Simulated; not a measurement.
Fr+, configuration [Rn]. Method: Dirac Kohn-Sham, LDA (Slater exchange, Perdew-Wang correlation), spin-unpolarised, spherical densities, point nucleus; speed of light set to 116.481 atomic units (0.85 times the physical value, a model run); computed with a radial shooting solver on a logarithmic mesh with Libxc functionals.

Unscreened Slater integrals over Kohn-Sham orbitals (hartree). Large and small components are both included.

F0(6p3/2,6p3/2): 0.38424
F2(6p3/2,6p3/2): 0.20787
F0(6p3/2,6p1/2): 0.41892
G2(6p3/2,6p1/2): 0.20401
F0(6p3/2,6s1/2): 0.43907
G1(6p3/2,6s1/2): 0.22723
F0(6p3/2,5d5/2): 0.47520
F2(6p3/2,5d5/2): 0.14840
G1(6p3/2,5d5/2): 0.048537
G3(6p3/2,5d5/2): 0.043804
F0(6p1/2,6p1/2): 0.46976
F0(6p1/2,6s1/2): 0.50163
G1(6p1/2,6s1/2): 0.33823
F0(6p1/2,5d5/2): 0.56388
G3(6p1/2,5d5/2): 0.089438
F0(6s1/2,6s1/2): 0.54281
F0(6s1/2,5d5/2): 0.63086
G2(6s1/2,5d5/2): 0.15257
F0(5d5/2,5d5/2): 0.84543
F2(5d5/2,5d5/2): 0.44556
F4(5d5/2,5d5/2): 0.30069

The calculation behind this took 0.24 s of wall time on one thread (processor not recorded).
